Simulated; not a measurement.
```yaml
crystal:
  periodic: [false, false, false]
  atoms:
    - {symbol: H, position_ang: [-6.732554, -0.243791, 0.370798]}
    - {symbol: C, position_ang: [-5.721752, -0.025413, 0.018369]}
    - {symbol: C, position_ang: [-4.639623, -0.453224, 0.721900]}
    - {symbol: C, position_ang: [-3.281179, -0.214964, 0.338407]}
    - {symbol: C, position_ang: [-2.774049, 0.477274, -0.790741]}
    - {symbol: C, position_ang: [-1.393520, 0.510891, -0.839780]}
    - {symbol: C, position_ang: [-0.773820, -0.156383, 0.253480]}
    - {symbol: C, position_ang: [0.592968, -0.329565, 0.542297]}
    - {symbol: C, position_ang: [1.630022, 0.154164, -0.245538]}
    - {symbol: C, position_ang: [3.005290, -0.003669, 0.018096]}
    - {symbol: C, position_ang: [4.064949, 0.482726, -0.775323]}
    - {symbol: C, position_ang: [5.327161, 0.170095, -0.258464]}
    - {symbol: C, position_ang: [5.245183, -0.553924, 0.927946]}
    - {symbol: S, position_ang: [3.635547, -0.856654, 1.418453]}
    - {symbol: S, position_ang: [-1.984775, -0.814294, 1.323590]}
    - {symbol: H, position_ang: [-5.630567, 0.543676, -0.910828]}
    - {symbol: H, position_ang: [-4.799671, -1.019402, 1.646286]}
    - {symbol: H, position_ang: [-3.420427, 0.934902, -1.541400]}
    - {symbol: H, position_ang: [-0.827764, 0.999123, -1.635108]}
    - {symbol: H, position_ang: [0.844871, -0.885684, 1.453249]}
    - {symbol: H, position_ang: [1.393144, 0.711287, -1.158728]}
    - {symbol: H, position_ang: [3.892335, 1.044175, -1.696276]}
    - {symbol: H, position_ang: [6.275861, 0.452483, -0.717959]}
    - {symbol: H, position_ang: [6.072351, -0.923841, 1.537284]}
basis:
  gaussian: {orbitals: def2-TZVP, initial_orbitals: start.molden}
total_charge: 1
magnetization: {spin_polarized: true, initial_magnetization: 1}
hamiltonian: {xc: pbe0, dispersion: d4}
scf: {omitted_lower_state_checks: [starts]}
output: {orbitals: {seedname: orbitals}}
```

The file start.molden holds the orbitals of an earlier run on this structure, at another level or in another basis.

```sh
$ dft run in.yaml --threads 4 --pin off --events-out ev --progress --plain --max-ram 6963MiB
```

Problem. Does this run fit into the memory that it is given?

Solution. No. It has 506 basis functions, and the program plans for 8 GiB where 7 GiB are given.

Cost: the PBE0-D4/def2-TZVP single point behind this (24 atoms in its input) lasted 4.8 s of wall time on 4 threads of Intel Xeon 6975P-C. The host was shared with other jobs. The program was a development build.
